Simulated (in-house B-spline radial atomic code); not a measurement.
A calculation on Hs III (Hs2+) (with a hole in an inner shell): its settings, and results tabulated from the run. Computed with an all-electron radial atomic-structure program (B-spline basis): Dirac-Hartree-Fock, average of the jj configuration, Fermi nucleus of rms radius 5.96664 fm.

In the input, a minus or plus after the letter marks the j = l - 1/2 or j = l + 1/2 subshell.

Command:
```bash
python run_scf.py task.json out
```
Settings (nuclear radius in fm, mass in u):
```
Z                108
configuration    1s2 2s2 2p6 3s2 3p6 3d10 4s2 4p6 4d10 4f14 5s2 5p6 5d10 5f14 6s2 6p-2 6p+3 6d5 7s2
hamiltonian      dirac
method           hf
spin_polarised   False
nucleus          fermi
rms_radius       5.96664
atomic_mass      269.13365
speed_of_light   137.035999084
```

Output (hartree, bohr):
```
 radial grid: 80 intervals, B-splines of order 8, outer radius 60 bohr

 iter        energy (Eh)    residual
    1      -42827.795569    3.50e+00
    2      -42834.639110    3.01e-01
    3      -42835.093818    1.09e-01
    4      -42835.144678    4.31e-02
    5      -42835.151301    9.47e-03
    6      -42835.151986    9.80e-04
    7      -42835.151995    8.18e-05
    8      -42835.151995    6.26e-05
    9      -42835.151995    6.29e-06
   10      -42835.151995    6.58e-07

 total energy                    -42835.15200
 kinetic                           58750.3280
 electron-nucleus                -116345.7312
 electron-electron                 14760.2512

 first-order corrections (not in the total)
   Gaunt                            76.8129
   retardation                      -7.8631
   frequency dependence             -2.1628
   self-energy                      71.5259
   Uehling                         -23.7355
   Wichmann-Kroll                    1.4662
   recoil                            0.0442

 orbital      occ     eigenvalue          <r>       <r^2>       <1/r>     <1/r^2>       <r^4>       r_max    small
 1s1/2      2.000     -6413.0149    0.0105182 0.000160045     169.803       91866  7.8689e-08    0.005813  1.88e-01
 2s1/2      2.000     -1288.9720    0.0431785  0.00228787     44.8626     17336.6 9.69012e-06     0.03713  4.58e-02
 2p1/2      2.000     -1250.6732    0.0339244  0.00150224     45.1514     6110.04 5.19138e-06     0.02487  4.63e-02
 2p3/2      4.000      -925.8635    0.0465675  0.00264983     27.5086      1047.4 1.39042e-05     0.03613  3.59e-02
 3s1/2      2.000      -346.0539     0.113816   0.0150136     15.8718     4214.37   0.0003466      0.1063  1.61e-02
 3p1/2      2.000      -328.1140     0.105721   0.0132167     15.8452     1571.03 0.000283692     0.09719  1.61e-02
 3p3/2      4.000      -249.6574     0.128183   0.0191675     11.1667     275.304 0.000577656       0.119  1.30e-02
 3d3/2      4.000      -222.2112     0.109631   0.0141256     11.0461     155.286 0.000352389     0.09038  1.29e-02
 3d5/2      6.000      -208.2758     0.115872   0.0156522     10.2929     130.378 0.000423819     0.09586  1.22e-02
 4s1/2      2.000       -99.2056     0.244624   0.0677627     6.75956      1207.5  0.00656351      0.2356  6.16e-03
 4p1/2      2.000       -90.6014      0.24069   0.0661712     6.66648     448.899  0.00640386      0.2303  6.07e-03
 4p3/2      4.000       -68.3658     0.281335    0.090023     5.10812     81.5901   0.0117392        0.27  4.96e-03
 4d3/2      4.000       -55.0215     0.273492   0.0861956     4.93136     44.8097   0.0113172      0.2564  4.72e-03
 4d5/2      6.000       -51.2733     0.284731   0.0931942     4.66332     37.7861    0.013167       0.267  4.46e-03
 4f5/2      6.000       -33.7407      0.26485   0.0810349     4.43306     23.5647   0.0111302      0.2199  4.09e-03
 4f7/2      8.000       -32.6686     0.270104    0.084127     4.33336       22.39   0.0119378      0.2244  3.99e-03
 5s1/2      2.000       -26.0278     0.491505    0.270264     3.07149     343.486    0.101659      0.4736  2.21e-03
 5p1/2      2.000       -22.2291      0.50229     0.28353     2.96231     123.459    0.113694        0.48  2.10e-03
 5p3/2      4.000       -16.1250      0.58394    0.382776     2.37143     22.6937    0.207586      0.5556  1.67e-03
 5d3/2      4.000       -10.5302     0.624809    0.442713     2.16116     11.4708    0.290371      0.5788  1.43e-03
 5d5/2      6.000        -9.6231     0.650481    0.479448     2.05303     9.64525    0.340392      0.6015  1.34e-03
 5f5/2      6.000        -3.0331      0.78565     0.72144     1.65279     4.57661     0.89865      0.6636  9.10e-04
 5f7/2      8.000        -2.8552     0.804155    0.756329     1.61086     4.30456      0.9934       0.677  8.73e-04
 6s1/2      2.000        -5.2859      1.03083     1.18643     1.34532     80.6476     1.99784      0.9602  6.24e-04
 6p1/2      2.000        -3.9398      1.11221     1.38793     1.23275     26.1728      2.8081       1.017  5.37e-04
 6p3/2      3.000        -2.7086      1.34527     2.03163    0.971531      4.3975     6.09189       1.211  3.67e-04
 6d3/2      2.000        -1.1687      1.75811     3.53313    0.731381     1.54516     20.0937       1.482  2.11e-04
 6d5/2      3.000        -1.0695      1.87432      4.0135    0.679102     1.22084     25.9342       1.573  1.80e-04
 7s1/2      2.000        -1.0145      2.49755     6.96322    0.513309     11.9971     70.3131       2.235  1.08e-04
```

Cost of the run: 1.4 s on 1 thread of x86-64 server CPU (shared host).

For the Dirac Hamiltonian the kinetic term is c α·p + (β - 1)c².
